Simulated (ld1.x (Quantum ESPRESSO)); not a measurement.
# Debugging a pseudopotential input (In (Z = 49), ld1.x (Quantum ESPRESSO) 7.5)

Command:

```bash
ld1.x < In.in > In.out
```

Input:

```
&input
   title='In', zed=49., rel=1, dft='PBE', iswitch=3,
   config='[Kr] 4d10 5s1.75 5p1.25',
   nld=2, rlderiv=2.45, eminld=-3.0, emaxld=5.0, deld=0.02
 /
 &inputp
   pseudotype=2, tm=.true., lloc=1,
   nlcc=.true., new_core_ps=.true., rcore=0.10,
   file_pseudopw='In.UPF', file_wfcaegen='ae.wfc', file_wfcncgen='nc.wfc', file_beta='beta', file_chi='chi'
 /
2
5S  1  0   1.75   0.00  2.25  2.25  0.0
5P  2  1   1.25   0.00  2.00  2.00  0.0
 &test
   configts(1)='5s1.75 5p1.25'
 /
```

This is an input that runs to its end, with one change: rcore set to 0.10 bohr. The unchanged file is no sound one. Note: ghost state, extra bound levels that the all-electron valence spectrum of the same l lacks: s at -64.5 eV. A true bound ghost makes a file unfit for plane-wave use.

Problem. How does the run end?

Solution. The program stops during the generation: "compute_phius: problems with find_qi". Messages: qmax not found.

```
      Generating local pot.: lloc=1, matching radius rcloc =   2.0000

      Computing core charge for nlcc:
     Message from routine find_qi:
     qmax not found

 %%%%%%%%%%%%%%%%%%%%%%%%%%%%%%%%%%%%%%%%%%%%%%%%%%%%%%%%%%%%%%%%%%%%%%%%%%%%%%
     Error in routine compute_phius (1):
     problems with find_qi
 %%%%%%%%%%%%%%%%%%%%%%%%%%%%%%%%%%%%%%%%%%%%%%%%%%%%%%%%%%%%%%%%%%%%%%%%%%%%%%

     stopping ...
```

Of two timed runs behind this (1 unconverged or failed), the shorter lasted 0.14 s of wall time and the longer 1.6 s, on one thread (processor not recorded).
